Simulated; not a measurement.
**Energy profile**

The step: BF₃ ([F][B]([F])[F]) + CH₅N ([CH3][NH2]) → CH₄BF₂N ([CH3][NH][B]([F])[F]) + HF; bonds formed: F2–H5; dative contacts that become bonds: B1–N6; bonds broken: B1–F2, H5–N6 (atoms numbered as in the saddle structure below).

B1  (-1.111, 0.384, 0.448)
F2  (-1.177, -1.290, 1.219)
F3  (-1.831, 0.260, -0.661)
F4  (-1.538, 1.193, 1.412)
H5  (-0.160, -0.976, 0.967)
N6  (0.370, 0.129, 0.366)
C7  (1.013, -0.058, -0.931)
H8  (0.910, 0.710, 0.994)
H9  (2.006, -0.490, -0.800)
H10  (1.104, 0.882, -1.482)
H11  (0.415, -0.744, -1.530)
(Å)

Electronic energies by CCSD(T) at an estimated basis limit (MP2 extrapolated from triple and quadruple zeta, plus CCSD(T) − MP2 in triple zeta), on PBE0-D4/def2-TZVP structures; CH$_{5}$BF$_{3}$N, singlet; no counterpoise correction. Basis: def2-TZVPP and def2-QZVPP; cores frozen in the correlated methods. Extrapolation: Hartree–Fock as exp(−7.88 √X), correlation as X^−2.97.

Task: Give the profile in kcal/mol, counted from the separated reactants. (To be estimated.)

Result: The calculation gives:
```json
{"point": "separated: BF$_{3}$ (linked as [F][B]([F])[F]; B1, F2, F3, F4; singlet) + CH$_{5}$N (linked as [CH3][NH2]; H5, N6, C7, H8, H9, H10, H11; singlet)", "kcal/mol": "0.00"}
{"point": "start structure", "kcal/mol": "-27.86"}
{"point": "saddle", "kcal/mol": "14.66"}
{"point": "end structure", "kcal/mol": "-1.32"}
{"point": "separated: CH$_{4}$BF$_{2}$N (linked as [CH3][NH][B]([F])[F]; B1, F3, F4, N6, C7, H8, H9, H10, H11; singlet) + HF (F2, H5; singlet)", "kcal/mol": "3.45"}
```

The T1 diagnostic stays at or below 0.013.

The step is the kind of exchange with an N–H group that builds nitride films in atomic layer and chemical vapour deposition.

For scale, one of the runs: CCSD(T)/def2-TZVPP, 256 basis functions, launched by `dft run in.yaml --threads 8 --pin off --events-out ev --progress --plain --max-ram 19148MiB`. The run took 2.4 min on 8 CPU threads of an Arm Neoverse V2 (shared host), with 6.7 GiB of host memory at its peak.
